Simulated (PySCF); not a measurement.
Order these species by their calculated properties.

Each SMILES stands for a single optimised conformer of the isolated species, non-relativistic unless stated; the electronic structure was computed with PySCF and density fitting.

Dipoles, sizes and rotational constants follow the conformer. The torsions of the flexible species, by atom-mapped SMILES:
- `[CH3:1][CH2:2][n+:3]1[cH:4][cH:5][o:6][cH:7]1`: C1–C2–N3–C4 -82°
- `[NH3+:1][CH2:2][c:3]1[cH:4][cH:5][cH:6][o:7]1`: N1–C2–C3–C4 -122°
- `[O:1]=[c:2]1[o:3][cH:4][c:5]([C:6]([F:7])=[C:8]([F:9])[F:10])[o:11]1`: C4–C5–C6–F7 0°
- `[CH3:1][CH2:2][O:3][SiH3:4]`: C1–C2–O3–Si4 180°
- `[CH3:1][Si@H:2]([OH:3])[C:4]#[N:5]`: H–O3–Si2–C1 -173°

Question: Rank by smallest rotational constant, lowest first (GFN2-xTB).
A. `[NH3+]Cc1ccco1`
B. `CCO[SiH3]`
C. `CC#Cc1cccs1`
D. `O=C1OC=C(C(F)=C(F)F)O1`
E. `C1=C(C)[CH+]CC1`
F. `CC[n+]1ccoc1`

Answer: D (0.541 GHz), C (0.792 GHz), A (1.641 GHz), F (1.729 GHz), E (2.327 GHz), B (2.481 GHz).

Question: Rank by electronic spatial extent ⟨r²⟩ about the centre of nuclear charge, lowest first (PBE0/def2-SVPD at GFN2-xTB geometries).
A. `[NH3+]Cc1ccco1`
B. `C#Cc1ccc(s1)C`
C. `[CH+]1CCC=C1C`
D. `O=c1occ(C(F)=C(F)F)o1`
E. `CC[n+]1cocc1`
F. `C[Si@H](O)C#N`

Answer: C (558 bohr²), F (582 bohr²), E (726 bohr²), A (738 bohr²), B (1188 bohr²), D (1783 bohr²).

Question: Give the two extremes of that set in Å².

Answer: `CC1=CCC[CH+]1`: 156 Å²; `O=c1occ(C(F)=C(F)F)o1`: 499 Å².

Question: Rank by static isotropic polarisability, lowest first (PBE0/def2-SVPD at GFN2-xTB geometries).
A. `C#Cc1ccc(C)s1`
B. `[NH3+]CC1=CC=CO1`
C. `C[Si@H](O)C#N`
D. `O=c1occ(C(F)=C(F)F)o1`
E. `CC1=CCC[CH+]1`
F. `C([n+]1cocc1)C`

Answer: C (55.7 au), F (60.5 au), E (63.1 au), B (64.9 au), D (73.7 au), A (103.4 au).

Question: Give the two extremes of that set as polarisability volumes in Å³.

Answer: `C[Si@H](O)C#N`: 8.25 Å³; `C#Cc1ccc(C)s1`: 15.32 Å³.

Question: Rank by lowest triplet excitation (Tamm–Dancoff), highest first (TDA PBE0/def2-SVPD at GFN2-xTB geometries).
A. `O=c1occ(C(F)=C(F)F)o1`
B. `[NH3+]CC1=CC=CO1`
C. `C[Si@H](O)C#N`
D. `CC[n+]1ccoc1`
E. `C1=C([CH+]CC1)C`

Answer: C (5.90 eV), D (4.18 eV), B (3.78 eV), A (3.00 eV), E (2.50 eV).

Question: Rank by lowest singlet excitation, highest first (TDDFT PBE0/def2-SVPD at GFN2-xTB geometries).
A. `O[Si@H](C#N)C`
B. `CC[n+]1ccoc1`
C. `[NH3+]Cc1ccco1`
D. `CC1=CCC[CH+]1`
E. `O=c1oc(C(=C(F)F)F)co1`

Answer: A (6.92 eV), B (6.15 eV), E (5.37 eV), C (5.04 eV), D (4.59 eV).

Question: Rank by HOMO–LUMO gap, lowest first (PBE0/def2-SVPD at GFN2-xTB geometries).
A. `[NH3+]Cc1ccco1`
B. `C[Si@H](O)C#N`
C. `CC[n+]1ccoc1`
D. `O=c1occ(C(F)=C(F)F)o1`

Answer: D (5.56 eV), A (5.87 eV), C (6.87 eV), B (8.56 eV).

Question: By how much do the two ends of that ranking differ?

Answer: By 3.00 eV, between `C[Si@H](O)C#N` and `O=c1occ(C(F)=C(F)F)o1`.

Cost: 8 timed runs behind this (inputs of 10 to 15 atoms) needed 9.9 to 52 s of wall time each (median 28 s), on one thread of various AMD EPYC, Arm Neoverse and Intel Xeon processors (where recorded). Some hosts were shared with other jobs, which can slow a run.
